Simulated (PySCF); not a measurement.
C5H10GeSi.
Atom-mapped SMILES: `[CH2:1]=[C:2]([CH3:3])[GeH2:4][C:5]#[C:6][SiH3:7]` (hydrogens: H8, H9 on C1; H10, H11, H12 on C3; H13, H14 on Ge4; H15, H16, H17 on Si7)

All values: PBE0/pcSseg-1 and B3LYP/def2-SVPD (PySCF, non-relativistic), on one gas-phase PBE0-D3(BJ)/def2-SVP geometry that isn't relaxed in the solvent. The solvent is an IEF-PCM continuum (van der Waals radii × 1.2). The model holds no explicit solvent molecules, cavitation or dispersion. Spin–orbit coupling is left out although an atom past zinc is present.

Gas phase at PBE0/pcSseg-1: HOMO -7.70 eV, LUMO -0.54 eV, dipole 1.02 D.

**Question.** What does the continuum do to the energy, the frontier levels and the dipole at PBE0/pcSseg-1 in acetone and dimethylsulfoxide?

**Answer.** 
| solvent | ε | E(solvent) − E(gas) (kcal/mol) | polarisation term (kcal/mol) | distortion of the solute (kcal/mol) | HOMO (eV) | LUMO (eV) | dipole (D) |
| --- | --- | --- | --- | --- | --- | --- | --- |
| acetone | 20.49 | -2.27 | -2.52 | 0.25 | -7.63 | -0.58 | 1.24 |
| dimethylsulfoxide | 46.83 | -2.38 | -2.66 | 0.28 | -7.63 | -0.59 | 1.25 |

The polarisation term is half the interaction of the solute with the surface charges that it induces; the rest is the cost of distorting the solute's density. The sum is the electrostatic part of solvation alone. From acetone to dimethylsulfoxide the lowering changes by a factor 1.05, Onsager's factor (ε − 1)/(2ε + 1) by 1.04 and ε itself by 2.3.

**Question.** Which radius a makes the point-dipole formula ΔE = −[(ε − 1)/(2ε + 1)]·μ²/a³ give the value in dimethylsulfoxide, with the gas-phase dipole?

**Answer.** μ = 0.400 au and |ΔE| = 0.00380 Eh give a = 1.44 Å; the farthest nucleus lies 4.87 Å from the centroid of the nuclei, so such a sphere wouldn't even hold the nuclei. The formula assumes a rigid point dipole at the centre of a sphere.

**Question.** Which Hirshfeld charges (PBE0/pcSseg-1) respond most in acetone (means over atoms taken as equivalent)?

**Answer.** 
```tsv
atoms	environment	gas (e)	solvent (e)	change
C6	alkyne carbon	-0.157	-0.168	-0.011
C5	alkyne carbon	-0.141	-0.152	-0.011
H9	vinylic hydrogen	+0.045	+0.050	+0.005
H8	vinylic hydrogen	+0.043	+0.047	+0.004
C2	fully substituted alkene carbon	-0.069	-0.072	-0.003
H13/H14	Ge–H hydrogen	-0.061	-0.058	+0.003
C1	terminal =CH2 carbon	-0.101	-0.103	-0.002
H15/H16/H17	Si–H hydrogen	-0.068	-0.065	+0.003
```

**Question.** Which Mayer bond orders change most in acetone?

**Answer.** 
```csv
bond,length (Å),gas,solvent,change
C5–C6,1.224,2.675,2.663,-0.012
Ge4–C5,1.910,0.769,0.761,-0.008
C1–C2,1.338,1.949,1.943,-0.006
C2–Ge4,1.947,0.847,0.851,+0.004
C6–Si7,1.833,0.980,0.976,-0.004
C3–H12,1.103,0.947,0.944,-0.003
C2–C3,1.498,1.044,1.042,-0.002
C1–H8,1.094,0.951,0.949,-0.002
```

Gas phase at B3LYP/def2-SVPD: HOMO -7.48 eV, LUMO -0.76 eV, dipole 1.02 D.

**Question.** What does the continuum do to the energy, the frontier levels and the dipole at B3LYP/def2-SVPD in acetone?

**Answer.** 
| solvent | ε | E(solvent) − E(gas) (kcal/mol) | polarisation term (kcal/mol) | distortion of the solute (kcal/mol) | HOMO (eV) | LUMO (eV) | dipole (D) |
| --- | --- | --- | --- | --- | --- | --- | --- |
| acetone | 20.49 | -1.92 | -2.14 | 0.22 | -7.37 | -0.77 | 1.28 |

The atom shares or the degeneracy of the LUMO differ from the gas phase in acetone, so that column needn't follow one orbital.

**Question.** How does the static polarisability (B3LYP/def2-SVPD, frozen core, with the continuum's full static response) change?

**Answer.** 
```csv
medium,isotropic (au),principal values (au),⟨r²⟩ of the electrons (bohr²)
gas,123.1,"99.3, 106.8, 163.2",2147.4
acetone,164.0,"138.9, 144.8, 208.2",2145.7
```

The isotropic value in acetone is 1.33 times the gas-phase one; no cavity-field correction is applied. ⟨r²⟩ is taken about the centre of nuclear charge.

Conformer computed: `[CH2:1]=[C:2]([CH3:3])[GeH2:4][C:5]#[C:6][SiH3:7]`: C1–C2–Ge4–C5 125°.

Wall times with 17 atoms in the input: PBE0/pcSseg-1 NMR shielding (3 runs), 56 to 84 s each; TDDFT B3LYP/def2-SVPD (2 runs), 87 s to 11 min each. They ran on one thread of Arm Neoverse N1. The times give a sense of scale, and aren't a controlled comparison. The hosts were shared, so the times are rough.
